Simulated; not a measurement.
The numbers below are computed, except where a source is named.
Species: Am IV. Configuration: [Hg] 5f6 6p5 6f1 (not the ground configuration). Level of theory: scalar-relativistic Kohn-Sham, LDA (Slater exchange, Perdew-Wang correlation), spin-polarised, spherical densities, point nucleus; open shells are filled with parallel spins first (spin-orbit coupling, left out, can overturn this in heavy ions) (a radial shooting solver on a logarithmic mesh with Libxc functionals).

Local quantities along the radius. ELF = 1/(1 + alpha^2) is the electron localisation function; alpha = (tau - tau_W)/tau_unif compares the Pauli kinetic energy density with that of the uniform gas (summed over spins); 4 pi r^2 rho is in e/bohr; -r V(r) is the screened charge that the Kohn-Sham potential of spin up presents (atomic units); s = |grad rho|/(2 (3 pi^2)^(1/3) rho^(4/3)) is the reduced gradient. tau is taken from the large components.

r (bohr)	ELF	alpha	4 pi r^2 rho	-r V(r)	s
0.001184	1.000	0.02214	32.56	94.19	0.8803
0.001643	0.999	0.02740	47.73	93.87	0.7737
0.002263	0.999	0.03580	67.04	93.44	0.7062
0.003116	0.997	0.05048	89.97	92.86	0.6702
0.004326	0.994	0.07965	114.1	92.05	0.6637
0.005957	0.980	0.1411	132.4	91.00	0.6858
0.008269	0.921	0.2938	138.7	89.58	0.7297
0.01139	0.696	0.6612	131.0	87.78	0.7511
0.01581	0.379	1.279	121.3	85.39	0.6257
0.02177	0.382	1.272	132.4	82.43	0.3643
0.03022	0.650	0.7338	169.0	78.63	0.2870
0.04162	0.739	0.5944	188.3	74.06	0.3948
0.05731	0.494	1.012	162.7	68.59	0.4713
0.07956	0.384	1.267	153.2	62.02	0.2524
0.1096	0.677	0.6911	182.0	54.76	0.2538
0.1521	0.540	0.9231	146.1	46.68	0.4481
0.2095	0.350	1.363	114.8	38.46	0.2098
0.2908	0.707	0.6442	132.2	30.14	0.2632
0.4004	0.500	1.000	79.00	22.96	0.5376
0.5559	0.390	1.251	45.04	16.84	0.3141
0.7655	0.637	0.7544	37.23	11.98	0.4070
1.054	0.441	1.125	20.50	8.398	0.5422
1.463	0.529	0.9428	10.96	6.079	0.6123
2.015	0.458	1.089	4.189	4.802	1.126
2.798	0.039	4.972	0.8058	4.071	2.059
3.853	0.018	7.316	0.3192	3.789	1.017
5.348	0.020	7.032	0.1918	3.653	1.839
7.365	0.004	16.23	0.03940	3.427	5.209
10.22	0.000	114.3	0.001520	3.173	22.47

On this mesh the ELF has minima near r = 0.019, 0.068, 0.18, 0.47, 1.1 bohr, which separate the shells, and maxima near 0.042 (0.74), 0.13 (0.69), 0.29 (0.71), 0.77 (0.64), 1.7 (0.56).

Run time: the run behind this took 0.39 s (wall time) on one thread (processor not recorded).
